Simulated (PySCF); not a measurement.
Species: C4H7Al.
Numbering: `[CH2:1]=[C:2]1[CH2:3][C@@H:4]1[AlH2:5]` (hydrogens: H6, H7 on C1; H8, H9 on C3; H10 on C4; H11, H12 on Al5)

The calculation used PySCF, PBE0-D3(BJ)/def2-SVP geometry optimisation, gas phase.

Problem. List the bond lengths, angles and torsions at this level.

Solution. 
```
            bond  length (Å)
           C1=C2       1.327
           C2–C3       1.454
           C3–C4       1.543
          C4–Al5       1.943
           C2–C4       1.475
           C1–H6       1.094
           C1–H7       1.094
           C3–H8       1.096
           C3–H9       1.097
          C4–H10       1.098
Al5–H11, Al5–H12       1.591
```

Bonds in one row agree within 0.01 Å and their mean is given. A selection of angles:
```
      angle  degrees
   C2–C1–H6    121.4
   C2–C1–H7    121.0
   H6–C1–H7    117.7
   C1–C2–C3    148.6
   C1–C2–C4    147.8
   C3–C2–C4     63.6
   C2–C3–C4     58.9
   C2–C3–H8    117.5
   C2–C3–H9    119.8
   C4–C3–H8    117.1
   C4–C3–H9    118.7
   H8–C3–H9    114.1
  C3–C4–Al5    118.8
  C3–C4–H10    116.2
 Al5–C4–H10    121.4
   C2–C4–C3     57.6
  C2–C4–Al5    109.4
  C2–C4–H10    115.9
 C4–Al5–H11    121.2
 C4–Al5–H12    117.0
H11–Al5–H12    121.7
```

Torsions: C1–C2–C3–C4 -179° (antiperiplanar); C2–C3–C4–Al5 96° (anticlinal); C1–C2–C4–C3 179° (antiperiplanar).

The 3-membered ring C2–C3–C4 has internal angles of 57.6° to 63.6°. The C–C distances run from 1.327 Å (C1=C2, drawn double) to 1.543 Å (C3–C4, drawn single), a spread of 0.216 Å. Al5 (aluminium bonded to C and 2 H) is planar (angles 121.7°, 121.2° and 117.0°, sum 359.9°, 0.03 Å off the plane of its three neighbours).

Point group: C1 (no symmetry element, even within 0.4 Å). Whether it is a minimum is left open (no frequencies). The numbers are those of one conformer (C3–C4–Al5–H 179° and -5°).

Time and hardware: the PBE0-D3(BJ)/def2-SVP geometry optimisation behind this (12 atoms in its input) took 43 s of wall time on one thread of Arm Neoverse V1, with a peak memory of 0.44 GiB. The host was shared with other jobs, which can slow a run.
